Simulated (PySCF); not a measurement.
Choosing a molecule for a target property.

Species are written as SMILES; each is one conformer at its optimised geometry, gas phase, non-relativistic unless stated. Electronic properties by PySCF.

Dipoles, sizes and rotational constants follow the conformer. The torsions of the flexible species, by atom-mapped SMILES:
- `[CH3:1][NH:2][CH2:3][C:4]([CH3:5])([CH3:6])[CH2:7][F:8]`: C1–N2–C3–C4 176°, N2–C3–C4–C5 -175°, C3–C4–C7–F8 178°
- `[CH3:1][C:2]([CH3:3])([CH3:4])[c:5]1[cH:6][cH:7][cH:8][cH:9][o+:10]1`: C1–C2–C5–C6 60°
- `[CH3:1][S:2][CH2:3][P:4]([CH2:5][SiH3:6])[CH:7]1[CH2:8][CH2:9]1`: C1–S2–C3–P4 170°, S2–C3–P4–C5 68°, C3–P4–C5–Si6 171°, C3–P4–C7–C8 157°
- `[CH3:1][C@H:2]([Cl:3])/[C:4](=[CH:5]/[O:6][SiH3:7])[O:8][SiH3:9]`: C1–C2–C4–C5 15°, C4–C5–O6–Si7 1°, C2–C4–O8–Si9 -32°
- `[CH3:1][c:2]1[n:3][n:4][c:5]([Si:6]([CH3:7])([CH3:8])[CH3:9])[nH:10]1`: N4–C5–Si6–C7 61°
- `[CH3:1][CH2:2][c:3]1[n:4][cH:5][n:6]([SiH:7]([CH3:8])[CH3:9])[n:10]1`: C1–C2–C3–N4 78°, C5–N6–Si7–C8 -116°
- `[CH2:1]=[CH:2][SiH2:3][C@@H:4]([SiH3:5])[SiH2:6][O:7][CH3:8]`: C1–C2–Si3–C4 -109°, C2–Si3–C4–Si5 66°, Si3–C4–Si6–O7 -57°, C4–Si6–O7–C8 180°

**Question.** Wanted: smallest rotational constant above 0.7 GHz (GFN2-xTB) and HOMO–LUMO gap above 7.4 eV (PBE0/pcSseg-1), at GFN2-xTB geometries. Which candidate meets both?
A. `CC1=Cc2ccccc2[P@H]1=O`
B. `CNCC(C)(C)CF`
C. `CSCP(C[SiH3])C1CC1`
D. `c1cccc(C(C)(C)C)[o+]1`

**Answer.** B. Computed values:
```csv
species,smallest rotational constant,HOMO–LUMO gap
CSCP(C[SiH3])C1CC1,0.417 GHz,6.91 eV
CC1=Cc2ccccc2[P@H]1=O,0.579 GHz,5.02 eV
c1cccc(C(C)(C)C)[o+]1,0.860 GHz,5.57 eV
CNCC(C)(C)CF,1.058 GHz,7.86 eV
```

**Question.** Wanted: dipole moment between 2 D and 5 D (PBE0/pcSseg-1) and HOMO energy below -7.2 eV (PBE0/pcSseg-1), at GFN2-xTB geometries. Which candidate meets both?
A. `CC1=NN=C([Si](C)(C)C)N1`
B. `[SiH](C)(C)n1nc(CC)nc1`
C. `C=C[SiH2][C@@H]([SiH3])[SiH2]OC`
D. `CC1=Cc2ccccc2[P@H]1=O`
E. `C[C@H](Cl)/C(=C/O[SiH3])O[SiH3]`
F. `CNCC(C)(C)CF`

**Answer.** B. Computed values:
| species | dipole moment | HOMO energy |
| --- | --- | --- |
| C=C[SiH2][C@@H]([SiH3])[SiH2]OC | 0.82 D | -7.80 eV |
| C[C@H](Cl)/C(=C/O[SiH3])O[SiH3] | 1.62 D | -6.40 eV |
| CNCC(C)(C)CF | 2.47 D | -6.56 eV |
| [SiH](C)(C)n1nc(CC)nc1 | 2.77 D | -7.36 eV |
| CC1=Cc2ccccc2[P@H]1=O | 4.14 D | -6.85 eV |
| CC1=NN=C([Si](C)(C)C)N1 | 5.36 D | -7.01 eV |

Time and hardware: 8 timed runs behind this (PBE0/pcSseg-1 NMR shielding; inputs of 20 to 24 atoms) took 40 s to 2.8 min of wall time each (median 80 s), on one thread of various Arm Neoverse and Intel Xeon processors (where recorded). Some hosts were shared with other jobs, which can slow a run.
